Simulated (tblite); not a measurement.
Input of a run (GFN2-xTB geometry optimisation, gas phase (tblite 0.8.0)), started from a force field or distance geometry:
```
{"job": {"kind": "relax", "xc": "GFN2-xTB", "basis": "xTB"}, "charge": 0, "multiplicity": 1}
C      2.423800    -2.171200     0.721000
C      1.514700    -1.150500     0.119000
C      0.788100    -0.312200    -0.341800
P     -0.342900     0.932100    -1.056100
C     -1.882500     0.186100    -1.723900
C     -0.818500     2.211400     0.205500
F      0.294000     2.879300     0.699200
F     -1.560400     1.597700     1.186900
F     -1.674300     3.096000    -0.425400
H      3.301900    -2.313800     0.083800
H      1.900300    -3.168300     0.771700
H      2.685700    -1.860500     1.758800
H     -2.252900    -0.569900    -0.997800
H     -1.721900    -0.336500    -2.696400
H     -2.659400     0.988000    -1.831900
```

Output (eV, eV/Å):
```
step      E/eV     max force
  0    -826.65244    3.975
  1    -827.00075    4.205
  2    -827.34366    2.281
  3    -827.47756    1.034
  4    -827.53678    0.433
  5    -827.56165    0.426
  6    -827.60813    0.598
  7    -827.64874    0.729
  8    -827.68783    0.458
  9    -827.71015    0.341
 10    -827.72414    0.255
 11    -827.73298    0.221
 12    -827.74026    0.191
 13    -827.74646    0.222
 14    -827.75245    0.232
 15    -827.75938    0.277
 16    -827.76843    0.309
 17    -827.77903    0.297
 18    -827.78702    0.231
 19    -827.79114    0.140
 20    -827.79387    0.129
 21    -827.79609    0.124
 22    -827.79874    0.134
 23    -827.80166    0.139
 24    -827.80451    0.150
 25    -827.80749    0.146
 26    -827.81122    0.164
 27    -827.81594    0.159
 28    -827.82049    0.176
 29    -827.82381    0.167
 30    -827.82614    0.125
 31    -827.82825    0.132
 32    -827.83077    0.137
 33    -827.83302    0.119
 34    -827.83433    0.083
 35    -827.83504    0.055
 36    -827.83559    0.066
 37    -827.83617    0.052
 38    -827.83670    0.056
 39    -827.83701    0.043
 40    -827.83732    0.039
 41    -827.83775    0.052
 42    -827.83832    0.060
 43    -827.83890    0.059
 44    -827.83940    0.055
 45    -827.83978    0.065
 46    -827.84010    0.067
 47    -827.84040    0.055
 48    -827.84075    0.048
 49    -827.84114    0.050
 50    -827.84148    0.040
 51    -827.84169    0.035
 52    -827.84179    0.027
 53    -827.84185    0.017
 54    -827.84190    0.017
 55    -827.84193    0.016
 56    -827.84195    0.016
 57    -827.84198    0.017
 58    -827.84202    0.020
 59    -827.84210    0.027
 60    -827.84222    0.035
 61    -827.84234    0.029
 62    -827.84242    0.014
 63    -827.84246    0.015
 64    -827.84249    0.014
 65    -827.84254    0.020
 66    -827.84262    0.026
 67    -827.84272    0.027
 68    -827.84278    0.017
 69    -827.84281    0.015
 70    -827.84284    0.014
 71    -827.84287    0.013
 72    -827.84290    0.014
 73    -827.84294    0.013
 74    -827.84296    0.014
 75    -827.84299    0.013
 76    -827.84302    0.013
 77    -827.84304    0.011
 78    -827.84304    0.007
```

Task: Summarise the run.

Result: The energy falls by 27.5 kcal/mol over 78 L-BFGS steps, the largest force on an atom goes from 3.97 to 0.007 eV/Å, and the atoms move by 0.312 Å rms after alignment. The bond that changes most is C3–P4 (alkyne carbon to phosphine phosphorus), which shortens by 0.069 Å. Bonds longer at the end by more than 0.005 Å: 2 of 14; shorter: 10. Among the angles that change most is C3–P4–C6, from 111.2° to 94.0°. Among the dihedrals that turn most is C6–P4–C5–H15, from 38° to 70°. The energy never rose by more than 1e-5 eV on the way. The first step brought 29 % of the lowering.

Task: What are the final bond lengths?

Result: C1–C2 1.441 Å, C2≡C3 1.205 Å, C3–P4 1.758 Å, P4–C5 1.848 Å, P4–C6 1.895 Å, C6–F7 1.339 Å, C6–F8 1.344 Å, C6–F9 1.345 Å, C1–H10 1.090 Å, C1–H11 1.090 Å, C1–H12 1.090 Å, C5–H13 1.089 Å, C5–H14 1.089 Å, C5–H15 1.090 Å. Numbering counts from 1 in the input's order; the species is `CC#CP(C)C(F)(F)F`.

Its lowest GFN2-xTB frequency is 10i cm⁻¹, too small to tell a flat minimum from a shallow saddle. 3 starts were optimised and ended at 0.00, 0.01 and 0.02 kcal/mol (GFN2-xTB); the lowest of these is shown.

The numbers are calculated, not measured.
